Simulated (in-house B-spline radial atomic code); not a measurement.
Inner levels of roentgenium as electrons are removed. A shift is the extra binding of the orbital against the neutral atom ([Rn] 5f14 6d10 7s1). The density at the nucleus is averaged over the nuclear charge. Computed with an all-electron radial atomic-structure program (B-spline basis): Dirac-Hartree-Fock, average of the configuration, finite nuclei.

For ions that NIST doesn't list, the configuration is carried over from the isoelectronic series.

```json
{"ion": "Rg24+", "configuration": "[Xe] 4f14 5d10 5f7 6s2", "shift of 2s1/2 (eV)": "601.36", "shift of 4f7/2 (eV)": "586.39", "shift of 5d5/2 (eV)": "544.1", "radius of 2s1/2 (bohr)": "0.040982", "radius of 4f7/2 (bohr)": "0.25743", "radius of 5d5/2 (bohr)": "0.58365", "Σ<r²> (bohr²)": "13.495", "change of density at nucleus (bohr⁻³)": "10331.9"}
{"ion": "Rg25+", "configuration": "[Xe] 4f14 5d10 5f6 6s2", "shift of 2s1/2 (eV)": "643.85", "shift of 4f7/2 (eV)": "627.44", "shift of 5d5/2 (eV)": "579.12", "radius of 2s1/2 (bohr)": "0.040982", "radius of 4f7/2 (bohr)": "0.25721", "radius of 5d5/2 (bohr)": "0.58033", "Σ<r²> (bohr²)": "12.889", "change of density at nucleus (bohr⁻³)": "11856.3"}
{"ion": "Rg26+", "configuration": "[Xe] 4f14 5d10 5f5 6s2", "shift of 2s1/2 (eV)": "?", "shift of 4f7/2 (eV)": "?", "shift of 5d5/2 (eV)": "?", "radius of 2s1/2 (bohr)": "?", "radius of 4f7/2 (bohr)": "?", "radius of 5d5/2 (bohr)": "?", "Σ<r²> (bohr²)": "?", "change of density at nucleus (bohr⁻³)": "?"}
{"ion": "Rg27+", "configuration": "[Xe] 4f14 5d10 5f4 6s2", "shift of 2s1/2 (eV)": "731.56", "shift of 4f7/2 (eV)": "711.87", "shift of 5d5/2 (eV)": "650.67", "radius of 2s1/2 (bohr)": "0.040983", "radius of 4f7/2 (bohr)": "0.25672", "radius of 5d5/2 (bohr)": "0.5737", "Σ<r²> (bohr²)": "11.742", "change of density at nucleus (bohr⁻³)": "15051.8"}
{"ion": "Rg28+", "configuration": "[Xe] 4f14 5d10 5f3 6s2", "shift of 2s1/2 (eV)": "?", "shift of 4f7/2 (eV)": "?", "shift of 5d5/2 (eV)": "?", "radius of 2s1/2 (bohr)": "?", "radius of 4f7/2 (bohr)": "?", "radius of 5d5/2 (bohr)": "?", "Σ<r²> (bohr²)": "?", "change of density at nucleus (bohr⁻³)": "?"}
{"ion": "Rg29+", "configuration": "[Xe] 4f14 5d10 5f2 6s2", "shift of 2s1/2 (eV)": "822.86", "shift of 4f7/2 (eV)": "799.35", "shift of 5d5/2 (eV)": "724.19", "radius of 2s1/2 (bohr)": "0.040984", "radius of 4f7/2 (bohr)": "0.25617", "radius of 5d5/2 (bohr)": "0.56712", "Σ<r²> (bohr²)": "10.676", "change of density at nucleus (bohr⁻³)": "18443"}
```

Q: Fill in the row of Rg26+.

A: shift of 2s1/2 (eV): 687.25; shift of 4f7/2 (eV): 669.27; shift of 5d5/2 (eV): 614.65; radius of 2s1/2 (bohr): 0.040983; radius of 4f7/2 (bohr): 0.25697; radius of 5d5/2 (bohr): 0.57701; Σ<r²> (bohr²): 12.305; change of density at nucleus (bohr⁻³): 13429.6.

Q: Fill in the row of Rg28+.

A: shift of 2s1/2 (eV): 776.76; shift of 4f7/2 (eV): 755.23; shift of 5d5/2 (eV): 687.19; radius of 2s1/2 (bohr): 0.040984; radius of 4f7/2 (bohr): 0.25645; radius of 5d5/2 (bohr): 0.5704; Σ<r²> (bohr²): 11.2; change of density at nucleus (bohr⁻³): 16723.1.

Time and hardware: 7 timed runs behind this needed 1.1 to 2.9 s of wall time each (median 1.4 s), on one thread (processor not recorded).
